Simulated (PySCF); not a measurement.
Compound: C5H5O2 (doublet state).
Atom-mapped SMILES: `[CH:1]=[C:2]=[CH:3][C:4](=[O:5])[O:6][CH3:7]` (hydrogens: H8 on C1; H9 on C3; H10, H11, H12 on C7)

Computed geometry: GFN2-xTB, gas phase. This method treats the open shell by occupation alone, without spin polarisation.

(1) List the bond lengths, angles and torsions at this level.

Results:

(1) 
| bond | length (Å) |
| --- | --- |
| C1=C2 | 1.215 |
| C2=C3 | 1.365 |
| C3–C4 | 1.448 |
| C4=O5 | 1.213 |
| C4–O6 | 1.351 |
| O6–C7 | 1.416 |
| C1–H8 | 1.049 |
| C3–H9 | 1.079 |
| C7–H10, C7–H11, C7–H12 | 1.091 |

Bonds in one row agree within 0.01 Å and their mean is given. A selection of angles:
| angle | degrees |
| --- | --- |
| C2–C1–H8 | 179.7 |
| C1–C2–C3 | 179.4 |
| C2–C3–C4 | 122.7 |
| C2–C3–H9 | 120.2 |
| C4–C3–H9 | 117.1 |
| C3–C4–O5 | 124.3 |
| C3–C4–O6 | 112.3 |
| O5–C4–O6 | 123.3 |
| C4–O6–C7 | 115.8 |
| O6–C7–H10 | 110.4 |
| O6–C7–H11 | 110.5 |
| O6–C7–H12 | 106.3 |
| H10–C7–H11 | 108.6 |
| H11–C7–H12 | 110.7 |

Torsions: C2–C3–C4–O5 -179° (antiperiplanar); C3–C4–O6–C7 -179° (antiperiplanar). The mirror-image conformer, all signs reversed, is as good.

The C–O distances run from 1.213 Å (C4=O5, drawn double in a drawing that doesn't fit all lengths) to 1.416 Å (O6–C7, drawn single in a drawing that doesn't fit all lengths), a spread of 0.203 Å. The 3 C–C bonds span 1.215 Å (C1=C2, drawn double in a drawing that doesn't fit all lengths) to 1.448 Å (C3–C4, drawn single in a drawing that doesn't fit all lengths), a spread of 0.233 Å. C3 (carbon bonded to 2 C and H) is planar (angles 122.7°, 120.2° and 117.1°, sum 360.0°, 0.00 Å off the plane of its three neighbours). C4 (carbon bonded to C and 2 O) is planar (angles 124.3°, 123.3° and 112.3°, sum 360.0°, 0.00 Å off the plane of its three neighbours). The 7 heavy atoms lie in one plane (0.007 Å rms). O6 (oxygen bonded to 2 C) is bent (angle 115.8°). Of the pairs four or more bonds apart, O5···H11 is among the closest relative to their van der Waals radii: 2.51 Å, 92 % of the sum of Bondi's values.

Point group: near Cs, missed by 0.36 Å at most; the miss may be what the optimiser left on a soft mode. Stationary, but not proved a minimum.

Timing: the run behind this (12 atoms in its input) took 42 s (wall time) on one thread (processor not recorded).
